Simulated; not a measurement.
Fm18+, configuration [Hg] 5f2. Method: non-relativistic Kohn-Sham, TPSS, spin-polarised, spherical densities, point nucleus; open shells are filled with parallel spins first (spin-orbit coupling, left out, can overturn this in heavy ions); meta-GGA in the generalised Kohn-Sham scheme; relativity is left out, which matters for an element this heavy; computed with a radial shooting solver on a logarithmic mesh with Libxc functionals.

Unscreened Slater integrals over Kohn-Sham orbitals (hartree). They are taken over the spin-up orbitals. Empty in this configuration: 6p.

| integral | value |
|---|---|
| F0(6s,6s) | 0.76501 |
| F0(6s,5f) | 0.87700 |
| G3(6s,5f) | 0.14371 |
| F0(6s,5d) | 0.89998 |
| G2(6s,5d) | 0.10327 |
| F0(6s,5p) | 0.91034 |
| G1(6s,5p) | 0.082757 |
| F0(6s,6p) | 0.74885 |
| G1(6s,6p) | 0.52180 |
| F0(5f,5f) | 1.1434 |
| F2(5f,5f) | 0.59779 |
| F4(5f,5f) | 0.40523 |
| F6(5f,5f) | 0.30396 |
| F0(5f,5d) | 1.2046 |
| F2(5f,5d) | 0.62832 |
| F4(5f,5d) | 0.42655 |
| G1(5f,5d) | 0.78082 |
| G3(5f,5d) | 0.49829 |
| G5(5f,5d) | 0.36216 |
| F0(5f,5p) | 1.2336 |
| F2(5f,5p) | 0.63865 |
| G2(5f,5p) | 0.59982 |
| G4(5f,5p) | 0.41731 |
| F0(5f,6p) | 0.85038 |
| F2(5f,6p) | 0.35274 |
| G2(5f,6p) | 0.13221 |
| G4(5f,6p) | 0.11687 |
| F0(5d,5d) | 1.2795 |
| F2(5d,5d) | 0.68309 |
| F4(5d,5d) | 0.47106 |
| F0(5d,5p) | 1.3151 |
| F2(5d,5p) | 0.70454 |
| G1(5d,5p) | 0.89484 |
| G3(5d,5p) | 0.57168 |
| F0(5d,6p) | 0.87156 |
| F2(5d,6p) | 0.32831 |
| G1(5d,6p) | 0.085696 |
| G3(5d,6p) | 0.089780 |
| F0(5p,5p) | 1.3549 |
| F2(5p,5p) | 0.73434 |
| F0(5p,6p) | 0.88122 |
| F2(5p,6p) | 0.31519 |
| G0(5p,6p) | 0.057880 |
| G2(5p,6p) | 0.081663 |
| F0(6p,6p) | 0.73410 |
| F2(6p,6p) | 0.40312 |

Derived for the open shells (J is the average intra-shell exchange parameter used in DFT+U). 5f: F4/F2 = 0.678, F6/F2 = 0.508, J = (286 F2 + 195 F4 + 250 F6)/6435 = 0.05066 hartree.

The run behind this took 0.27 s on one thread (processor not recorded).
